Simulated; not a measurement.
Consider the redistribution: `[AlH2][SiH2][SiH2]Cl` + `[CH3][Zn][PH2]` → `[CH3][Zn][SiH2]Cl` + `[AlH2][SiH2]P`.

Isolated molecules relaxed with PBE0-D4/def2-TZVP; ΔE leaves out vibrations. CCSD(T)/CBS is the MP2 limit (def2-TZVPP, def2-QZVPP) plus CCSD(T) − MP2 in def2-TZVPP, frozen cores. Scalar relativity is left out up to krypton. Each species was taken in one conformer, which may not be the lowest. Close contacts that the SMILES don't draw, and that count in the energies: Cl···Al 2.53 Å in `[AlH2][SiH2][SiH2]Cl`.

`[AlH2][SiH2][SiH2]Cl`:

Cartesian coordinates in Å:
```
Al 0.478 -1.302 -1.209
Si -0.707 0.828 -0.779
Si -0.005 0.641 1.441
Cl 0.973 -1.277 1.274
H -0.391 -2.625 -1.316
H 1.948 -1.203 -1.796
H -2.196 0.877 -0.775
H -0.191 2.120 -1.313
H 1.078 1.524 1.941
H -0.987 0.418 2.531
```

`[CH3][Zn][PH2]`:

```xyz
8

C     0.383   -1.490   -0.765
Zn   -0.259    0.084    0.183
P    -1.064    1.900    1.317
H     0.994   -2.114   -0.109
H     0.993   -1.202   -1.625
H    -0.453   -2.094   -1.127
H    -0.801    2.764    0.216
H     0.207    2.153    1.909
```

`[CH3][Zn][SiH2]Cl`:

Cartesian coordinates in Å:
```
C 0.004 1.599 1.546
Zn -0.053 0.253 0.139
Si -0.092 -1.424 -1.554
Cl 1.028 -3.052 -0.887
H -1.003 1.933 1.806
H 0.579 2.471 1.227
H 0.471 1.196 2.448
H -1.445 -1.960 -1.873
H 0.512 -1.016 -2.853
```

`[AlH2][SiH2]P`:

Cartesian coordinates in Å:
```
Al 0.312 -1.291 1.513
Si 0.623 0.142 -0.455
P -1.069 1.648 -0.567
H 0.059 -0.621 2.931
H 0.345 -2.875 1.398
H 0.779 -0.625 -1.725
H 1.863 0.957 -0.286
H -0.854 1.987 -1.929
H -2.059 0.676 -0.879
```

| species | CCSD/def2-TZVPP energy (Eh) |
| --- | --- |
| `[AlH2][SiH2][SiH2]Cl` | -1283.44536 |
| `[CH3][Zn][PH2]` | -2160.18480 |
| `[CH3][Zn][SiH2]Cl` | -2568.09673 |
| `[AlH2][SiH2]P` | -875.51790 |

Problem. Work out ΔE.

Solution. ΔE = (-2568.09673) + (-875.51790) − (-1283.44536) − (-2160.18480) = 0.01553 Eh = +40.8 kJ/mol. CCSD(T)/CBS gives +46.4 kJ/mol.

Largest T1 diagnostic among the species: 0.014.

Leaving LDA and LC-ωPBE aside and taking each functional with its dispersion term where it has one, the values, not all of them listed here, spread over 10.7 kJ/mol, from B2PLYP to PBE-D4. LDA lies +18.0 kJ/mol from PBE without D4. In def2-TZVPP, CCSD(T) changes the Hartree–Fock value by +24.7 kJ/mol (the triples alone add +4.7 kJ/mol) and MP2 changes it by +27.3 kJ/mol.

Wall times of runs on species here (8 to 10 atoms): LC-wPBE/def2-TZVPP single point (4 runs), 2 to 4.3 s each on 2 to 4 threads; PBE-D4/def2-TZVPP single point (4 runs), 1.6 to 4.1 s each on 2 to 4 threads; PBE0-D4/def2-TZVPP single point (4 runs), 1.9 to 5.5 s each on 2 to 4 threads; PBE0-D4/def2-TZVP relaxation (4 runs), 11 to 33 s each on 2 to 4 threads; PBE0-D4/def2-TZVP vibrational analysis (4 runs), 72 s to 3.6 min each on 2 to 4 threads; CCSD(T)/def2-TZVPP single point (2 runs), 30 s to 6.7 min each on 2 threads. They ran on various AMD EPYC, Arm Neoverse and Intel Xeon processors. The hosts were shared, and the program was a development build.
